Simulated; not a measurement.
## Reading a saddle point

A first-order saddle point of CH$_{4}$F$_{4}$Si, singlet, PBE0-D4/def2-TZVP, with one imaginary mode of 925i cm⁻¹:

Si1  (-0.494, 0.370, -0.743)
F2  (1.278, 0.868, -0.866)
F3  (-0.360, -0.332, -2.150)
F4  (-1.908, -0.250, -0.304)
F5  (-0.884, 1.898, -0.689)
H6  (1.073, 0.185, 0.104)
C7  (0.302, -0.527, 0.914)
H8  (-0.334, -0.079, 1.675)
H9  (1.313, -0.576, 1.352)
H10  (0.013, -1.556, 0.707)
(Å)

Program: an electronic-structure code. Basis: def2-TZVPP and def2-QZVPP. Cores are frozen in the correlated methods. Extrapolation: Hartree–Fock as exp(−7.88 √X), correlation as X^−2.97.

(1) Which contacts change along the imaginary mode, and what lies on either side? (A judgement: the text doesn't fix the answer.)

(2) Which side is lower, and how far does the saddle lie above each? (To be estimated.)

No T1 diagnostic of these runs exceeds 0.012.

Results:

(1) Computed: The step is SiF₄ ([F][Si]([F])([F])[F]) + CH₄ → CH₃F₃Si ([CH3][Si]([F])([F])[F]) + HF, with the molecules in contact on both sides. Shortening one way: Si1–C7, F2–H6; lengthening the same way: Si1–F2, H6–C7.
```json
{"pair": "Si1–C7", "one side (Å)": "4.20", "saddle (Å)": "2.05", "other side (Å)": "1.82"}
{"pair": "F2–H6", "one side (Å)": "2.85", "saddle (Å)": "1.20", "other side (Å)": "0.93"}
{"pair": "Si1–F2", "one side (Å)": "1.56", "saddle (Å)": "1.84", "other side (Å)": "3.59"}
{"pair": "H6–C7", "one side (Å)": "1.09", "saddle (Å)": "1.33", "other side (Å)": "3.26"}
```

(2) Computed: The side with Si1–F2, H6–C7 short is lower by 28.27 kcal/mol; the saddle lies 71.20 kcal/mol above it and 42.93 kcal/mol above the other (CCSD(T) at an estimated basis limit (MP2 extrapolated from triple and quadruple zeta, plus CCSD(T) − MP2 in triple zeta); electronic energies).

Labels in which every atom is bracketed show which atoms are joined, not bond orders.

For scale, one of the runs: CCSD(T)/def2-TZVPP, 253 basis functions, launched by `dft run in.yaml --threads 8 --pin off --events-out ev --progress --plain --max-ram 19148MiB`. The run took 3.4 min on 8 CPU threads of an Intel Xeon (shared host), with 6.2 GiB of host memory at its peak.
